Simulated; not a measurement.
Problem. Charge is removed step by step from the 3d (averaged over the sub-levels emptied) level of the actinium ion Ac56+, starting from [Ar] 3d10 4s2 4p3. Calculated with a radial shooting solver on a logarithmic mesh with Libxc functionals: Dirac Kohn-Sham, PBE, spin-unpolarised, spherical densities, finite nucleus; open shells are shared between the two j in proportion to 2j + 1; Fermi nuclear charge, rms radius 5.6697 fm. At the starting occupation the eigenvalue is -6271.8 eV. Estimate the energy to remove one whole electron from this level, the eigenvalue at the end, and how far E(n) bends from a straight line.

Solution. Delta-SCF 6352.0 eV; final eigenvalue -6432.5 eV; the deviation from the straight line is -20.082 eV at 0.5 electron removed, the largest on the grid computed. Slater's transition state (half an electron removed) gives 6352.0 eV. Integrating minus the eigenvalue over the occupation (Janak's theorem) gives 6352.0 eV. The mean slope of the eigenvalue, de/dn, is 161 eV per electron.

Run times: 9 timed runs behind this took 0.08 s of wall time each, on one thread (processor not recorded).
